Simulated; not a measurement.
Constitutional and geometric isomers with formula C3H6S. All species are isolated molecules in the gas phase. One relaxed conformer stands for each flexible species; it need not be the lowest. Strings in code marks are SMILES.

Quantity: electronic energy of isomers of C3H6S relative to `CC(C)=S`, in eV. The restricted reference of `CC(C)=S` is unstable towards unrestricted orbitals.

Case: `C=CCS` (C–C–C–S torsion -119°, C–C–S–H torsion 57°). Geometry of `SCC=C` (neutral, multiplicity 1, Å):

```xyz
10

C     -1.4502    -0.5775     0.1376
C     -0.3938     0.0970     0.5705
C      0.6041     0.7366    -0.3259
S      2.2745     0.0508    -0.1044
H     -1.6528    -0.6900    -0.9230
H     -2.1492    -1.0383     0.8251
H     -0.2025     0.1873     1.6367
H      0.3049     0.6613    -1.3723
H      0.7240     1.7972    -0.0870
H      1.9408    -1.2245    -0.3574
```

Task: Give the electronic energy of isomers of C3H6S relative to `CC(C)=S` at the level HF/cc-pVTZ // PBE0-D3(BJ)/def2-TZVP.

Result: 0.237 eV.
